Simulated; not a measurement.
The same carbene extrusion along the group B, Al, Ga, In.

Program: an electronic-structure code. Geometries: PBE0-D4/def2-TZVP. ΔE: electronic, gas phase. CBS: MP2 limit from def2 TZ/QZ plus the TZ coupled-cluster correction, frozen cores. This one scheme is used for every species. DFT in def2-TZVPP. B3LYP here is the variant with VWN-RPA as its local correlation; programs differ in this. Triplets are unrestricted, without spin–orbit coupling. def2 core potentials past Kr. For Ga, In outer-core shells are correlated without core-valence functions, which leaves a few kJ/mol of doubt a bond. Scalar relativity is left out up to krypton. Each species was taken in one conformer, which may not be the lowest.

```json
{"reaction": "`CCB(Cl)Cl` → `CB(Cl)Cl` + `[CH2]` (triplet)", "MP2/CBS(def2) (kcal/mol)": "105.6", "B3LYP-D4 (kcal/mol)": "100.3", "r2SCAN-D4 (kcal/mol)": "96.6", "PBE0-D4 (kcal/mol)": "101.7", "CCSD(T)/CBS(def2) (kcal/mol)": "102.5"}
{"reaction": "`C[CH2][Al]([Cl])[Cl]` → `[CH3][Al]([Cl])[Cl]` + `[CH2]` (triplet)", "MP2/CBS(def2) (kcal/mol)": "103.2", "B3LYP-D4 (kcal/mol)": "98.5", "r2SCAN-D4 (kcal/mol)": "94.4", "PBE0-D4 (kcal/mol)": "99.7", "CCSD(T)/CBS(def2) (kcal/mol)": "100.2"}
{"reaction": "`C[CH2][Ga]([Cl])[Cl]` → `[CH3][Ga]([Cl])[Cl]` + `[CH2]` (triplet)", "MP2/CBS(def2) (kcal/mol)": "104.8", "B3LYP-D4 (kcal/mol)": "99.8", "r2SCAN-D4 (kcal/mol)": "95.7", "PBE0-D4 (kcal/mol)": "100.9", "CCSD(T)/CBS(def2) (kcal/mol)": "101.7"}
{"reaction": "`C[CH2][In]([Cl])[Cl]` → `[CH3][In]([Cl])[Cl]` + `[CH2]` (triplet)", "MP2/CBS(def2) (kcal/mol)": "104.9", "B3LYP-D4 (kcal/mol)": "99.8", "r2SCAN-D4 (kcal/mol)": "95.9", "PBE0-D4 (kcal/mol)": "100.8", "CCSD(T)/CBS(def2) (kcal/mol)": "101.7"}
```

Largest T1 diagnostic: 0.012, for `[CH3][In]([Cl])[Cl]`.

Wall times of runs on species here (3 to 10 atoms): PBE0-D4/def2-TZVPP single point (9 runs), 0.5 to 12 s each on 2 to 4 threads; PBE0-D4/def2-TZVP vibrational analysis (9 runs), 1.9 s to 3.9 min each on 2 to 4 threads, plus one NVIDIA H100 GPU for one of the runs. They ran on various AMD EPYC, Arm Neoverse and Intel Xeon processors. The hosts and some GPUs were shared with other jobs. The program was a development build.
